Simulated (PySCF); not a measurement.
The numbers are results of PBE0-D3(BJ)/def2-TZVP run with PySCF 2.14.0, not measurements. All species are isolated molecules in the gas phase. One relaxed conformer stands for a flexible species; it need not be the lowest. Excitations are Tamm–Dancoff values on a coarser integration grid. The basis has no diffuse functions, so Rydberg states are missing or too high.

Reference species (SMILES): `C=[SiH]S` (C–Si–S–H torsion 1°) (neutral, multiplicity 1).

```yaml
S1 oscillator strength: 0.010
S1–T1 gap (TDA): 2.02 eV
brightest of the four lowest singlets (TDA): 5.35 eV
T1 excitation (TDA): 2.86 eV
```

After one change: the S1 oscillator strength is nearly the same; the S1–T1 gap (TDA) falls by 0.18 eV; the brightest of the four lowest singlets (TDA) rises by 0.14 eV; the T1 excitation (TDA) increases by 0.34 eV.

**Question.** Name the change that produced these shifts. The new species is one of these.
A. `C=[SiH][SeH]` (C–Si–Se–H torsion 0°)
B. `C=[SiH]NC` (C–Si–N–C torsion 0°)
C. `[C-]#[N+][SiH]=C`
D. `C=[SiH]C`

**Answer.** B, `C=[SiH]NC` (C–Si–N–C torsion 0°)
